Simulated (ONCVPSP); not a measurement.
# Plane-wave convergence, ONCV potential for Es

Es, optimised norm-conserving Vanderbilt (ONCV), made with ONCVPSP 4.0.1 (PBEsol, scalar-relativistic). Core [Xe] 4f14 5d10, reference 5f10 6s2 6p6 (charge +3). Waves: 6s: rc 1.90 bohr, ncon 4, nbas 9, qcut 5.9 1/bohr, 1 projector; 6p: rc 1.95 bohr, ncon 4, nbas 7, qcut 7.5 1/bohr, 2 projectors, debl 3.2 Ha; d scattering state at 0.05 Ha: rc 2.00 bohr, ncon 3, nbas 7, qcut 4.2 1/bohr, 2 projectors, debl 2.2 Ha; 5f: rc 1.50 bohr, ncon 4, nbas 8, qcut 12.4 1/bohr, 2 projectors, debl 1 Ha. Local part: polynomial inside 1.45 bohr (lpopt 5, dvloc0 6 Ha). Core correction: Teter function, fcfact 3, rcfact 1.15.

In the f channel the program set the typed energies aside and used -1.246, 0.250 Ha.

Q: For each optimised wave give the share of its norm inside rc, the residual kinetic energy above qcut (Ha) and the cutoffs (Ha) for errors of 10, 1, 0.1 and 0.01 mHa per electron.

A:

```tsv
wave	norm inside rc	residual KE	10 mHa	1 mHa	0.1 mHa	0.01 mHa
6s	0.935	3.2e-05	10.7	13.7	16.3	41.3
6p	0.791	3.0e-07	13.5	18.3	21.6	24.4
p projector 2	0.045	1.2e-06	12.2	18.2	22.1	25.4
d projector 1	0.125	6.8e-05	5.0	6.6	8.7	45.3
d projector 2	0.053	3.6e-04	6.6	7.8	18.8	50.2
5f	0.830	2.6e-07	48.9	57.4	64.1	69.4
f projector 2	0.063	1.7e-07	42.5	53.1	61.5	68.0
```

The occupied waves need 57 Ha and 64 Ha for 1 and 0.1 mHa. 1 of 4 tests not solved or not reliable.

The ONCVPSP run behind this took 6.2 s of wall time on one thread (processor not recorded).
